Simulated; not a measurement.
The numbers below are computed, except where a source is named.
Sg VI, 101 electrons, occupied as [Rn] 5f14 6d1.

Level of theory: non-relativistic Kohn-Sham, TPSS, spin-polarised, spherical densities, point nucleus; open shells are filled with parallel spins first (spin-orbit coupling, left out, can overturn this in heavy ions); meta-GGA in the generalised Kohn-Sham scheme; relativity is left out, which matters for an element this heavy (a radial shooting solver on a logarithmic mesh with Libxc functionals).

Energy parts (Ry):
| part | energy |
|---|---|
| total | -71848.3097 |
| kinetic | 71836.0763 |
| electron-nucleus | -170048.0472 |
| Hartree | 27457.9553 |
| exchange-correlation | -1094.2941 |

Orbitals (lengths in bohr, moments of r in powers of bohr; r(90%) holds 90 % of the orbital's charge):
1s down: occ. 1; eigenvalue (Ry) -9917.177; <1/r> 105.5; <r^4> 1.849e-07; <r^2> 0.0002711; r(90%) 0.0253
1s up: occ. 1; eigenvalue (Ry) -9917.177; <1/r> 105.5; <r^4> 1.849e-07; <r^2> 0.0002711; r(90%) 0.0253
2s up: occ. 1; eigenvalue (Ry) -1773.152; <1/r> 25.16; <r^4> 0.00002828; <r^2> 0.004120; r(90%) 0.0907
2s down: occ. 1; eigenvalue (Ry) -1773.149; <1/r> 25.16; <r^4> 0.00002828; <r^2> 0.004120; r(90%) 0.0907
2p up: occ. 3; eigenvalue (Ry) -1723.430; <1/r> 25.21; <r^4> 0.00001740; <r^2> 0.003014; r(90%) 0.0804
2p down: occ. 3; eigenvalue (Ry) -1723.427; <1/r> 25.21; <r^4> 0.00001740; <r^2> 0.003014; r(90%) 0.0804
3s up: occ. 1; eigenvalue (Ry) -471.1021; <1/r> 10.03; <r^4> 0.0008702; <r^2> 0.02429; r(90%) 0.212
3s down: occ. 1; eigenvalue (Ry) -471.1015; <1/r> 10.03; <r^4> 0.0008702; <r^2> 0.02429; r(90%) 0.212
3p up: occ. 3; eigenvalue (Ry) -446.0651; <1/r> 10.01; <r^4> 0.0007444; <r^2> 0.02201; r(90%) 0.205
3p down: occ. 3; eigenvalue (Ry) -446.0645; <1/r> 10.01; <r^4> 0.0007444; <r^2> 0.02201; r(90%) 0.205
3d up: occ. 5; eigenvalue (Ry) -399.4367; <1/r> 9.973; <r^4> 0.0004611; <r^2> 0.01644; r(90%) 0.183
3d down: occ. 5; eigenvalue (Ry) -399.4349; <1/r> 9.973; <r^4> 0.0004611; <r^2> 0.01644; r(90%) 0.183
4s up: occ. 1; eigenvalue (Ry) -131.0276; <1/r> 4.679; <r^4> 0.01513; <r^2> 0.1038; r(90%) 0.431
4s down: occ. 1; eigenvalue (Ry) -131.0266; <1/r> 4.679; <r^4> 0.01513; <r^2> 0.1038; r(90%) 0.431
4p up: occ. 3; eigenvalue (Ry) -118.8768; <1/r> 4.609; <r^4> 0.01511; <r^2> 0.1027; r(90%) 0.432
4p down: occ. 3; eigenvalue (Ry) -118.8754; <1/r> 4.609; <r^4> 0.01511; <r^2> 0.1027; r(90%) 0.432
4d up: occ. 5; eigenvalue (Ry) -96.12745; <1/r> 4.478; <r^4> 0.01460; <r^2> 0.09853; r(90%) 0.430
4d down: occ. 5; eigenvalue (Ry) -96.12534; <1/r> 4.478; <r^4> 0.01460; <r^2> 0.09853; r(90%) 0.430
4f up: occ. 7; eigenvalue (Ry) -64.20407; <1/r> 4.287; <r^4> 0.01235; <r^2> 0.08568; r(90%) 0.414
4f down: occ. 7; eigenvalue (Ry) -64.20193; <1/r> 4.287; <r^4> 0.01235; <r^2> 0.08568; r(90%) 0.414
5s up: occ. 1; eigenvalue (Ry) -32.98210; <1/r> 2.262; <r^4> 0.2307; <r^2> 0.4078; r(90%) 0.849
5s down: occ. 1; eigenvalue (Ry) -32.97836; <1/r> 2.262; <r^4> 0.2307; <r^2> 0.4078; r(90%) 0.849
5p up: occ. 3; eigenvalue (Ry) -27.84280; <1/r> 2.177; <r^4> 0.2652; <r^2> 0.4337; r(90%) 0.880
5p down: occ. 3; eigenvalue (Ry) -27.83926; <1/r> 2.177; <r^4> 0.2652; <r^2> 0.4337; r(90%) 0.880
5d up: occ. 5; eigenvalue (Ry) -18.60971; <1/r> 1.991; <r^4> 0.3736; <r^2> 0.5030; r(90%) 0.962
5d down: occ. 5; eigenvalue (Ry) -18.60583; <1/r> 1.991; <r^4> 0.3731; <r^2> 0.5029; r(90%) 0.961
6s up: occ. 1; eigenvalue (Ry) -8.01271; <1/r> 0.9859; <r^4> 5.062; <r^2> 1.902; r(90%) 1.84
6s down: occ. 1; eigenvalue (Ry) -7.96367; <1/r> 0.9895; <r^4> 5.014; <r^2> 1.893; r(90%) 1.84
5f up: occ. 7; eigenvalue (Ry) -7.19890; <1/r> 1.600; <r^4> 1.031; <r^2> 0.7707; r(90%) 1.24
5f down: occ. 7; eigenvalue (Ry) -7.18848; <1/r> 1.602; <r^4> 1.018; <r^2> 0.7672; r(90%) 1.23
6p up: occ. 3; eigenvalue (Ry) -6.43686; <1/r> 0.8992; <r^4> 7.240; <r^2> 2.256; r(90%) 2.02
6p down: occ. 3; eigenvalue (Ry) -6.38010; <1/r> 0.9023; <r^4> 7.195; <r^2> 2.247; r(90%) 2.01
6d up: occ. 1; eigenvalue (Ry) -3.98712; <1/r> 0.7129; <r^4> 18.25; <r^2> 3.507; r(90%) 2.56
6d down: occ. 0; eigenvalue (Ry) -3.92398; <1/r> 0.7128; <r^4> 18.41; <r^2> 3.519; r(90%) 2.56

The highest occupied level is 6d up at -54.248 eV. Summed over all electrons, <r^2> = 43.41 bohr^2, which gives a Langevin (diamagnetic) susceptibility term of -34.4 x 10^-6 cm^3/mol. Spin moment in Bohr magnetons: 1.

Cost: the run behind this needed 0.29 s of wall time on one thread (processor not recorded).
